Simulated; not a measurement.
Input (SVWN5/def2-TZVPD):

Input:
```yaml
crystal:
  periodic: [false, false, false]
  atoms:
    - {symbol: Mo, position_ang: [0.01629055, 0.03029503, -0.00753515]}
    - {symbol: H, position_ang: [0.64321242, 0.66943727, 1.48701902]}
    - {symbol: H, position_ang: [-1.17163931, -0.44224044, 1.11528431]}
    - {symbol: H, position_ang: [0.44757906, -1.38192945, 0.83792503]}
    - {symbol: H, position_ang: [0.86443269, -1.12127866, -0.94081298]}
    - {symbol: H, position_ang: [0.12187095, 0.70070351, -1.66249241]}
    - {symbol: H, position_ang: [-1.58965902, 0.30291652, -0.52044651]}
basis:
  gaussian:
    orbitals: def2-TZVPD
hamiltonian:
  xc: {name: SVWN5}
total_charge: -1
magnetization: {spin_polarized: true, initial_magnetization: 1}
output: {forces: true}
```

Output:

```
Functional definition: SVWN5
integrals: 0.02 GiB planned
614 factors; their error is unknown
mean field: 0.26 GiB planned
mean field evaluation 1: about -1944.3580 eV, gradient 2.2e1 eV
mean field evaluation 2: about -1908.4547 eV, gradient 9.5e1 eV
mean field evaluation 4: about -1946.7170 eV, gradient 6.2e0 eV
mean field evaluation 8: about -1946.9121 eV, gradient 1.2e-1 eV
mean field evaluation 16: about -1946.9043 eV, gradient 4.3e-4 eV
mean field evaluation 32: about -1945.8739 eV, gradient 3.0e-5 eV
mean field -1946.90426211 eV, -71.5474119735 hartree, gradient 2.9e-5 eV, S^2 0.754756; 4 other end points of the search recorded, 0 dependent functions left out
the calculation of the forces begins
reference -1946.90431493 eV, -71.5474139144 hartree; 11, 10 occupied and 83, 84 virtual orbitals, 614 factors
Total energy: -1946.90431493 eV, -71.5474139144 hartree
Atom 0 at     0.016291     0.030295    -0.007535 Å, force     0.213749     0.392735    -0.082717 eV/Å
Atom 1 at     0.643212     0.669437     1.487019 Å, force    -0.092198    -0.152883    -0.020281 eV/Å
Atom 2 at    -1.171639    -0.442240     1.115284 Å, force     0.043509    -0.059757    -0.042424 eV/Å
Atom 3 at     0.447579    -1.381929     0.837925 Å, force    -0.081596     0.012846    -0.020995 eV/Å
Atom 4 at     0.864433    -1.121279    -0.940813 Å, force    -0.055136     0.050960     0.053717 eV/Å
Atom 5 at     0.121871     0.700704    -1.662492 Å, force    -0.110678    -0.215074     0.082534 eV/Å
Atom 6 at    -1.589659     0.302917    -0.520447 Å, force     0.082349    -0.028827     0.030167 eV/Å
Dipole moment:     0.127478     0.208233     0.038724 e Å
```

The spin state was set by rule; other spins were not relaxed.
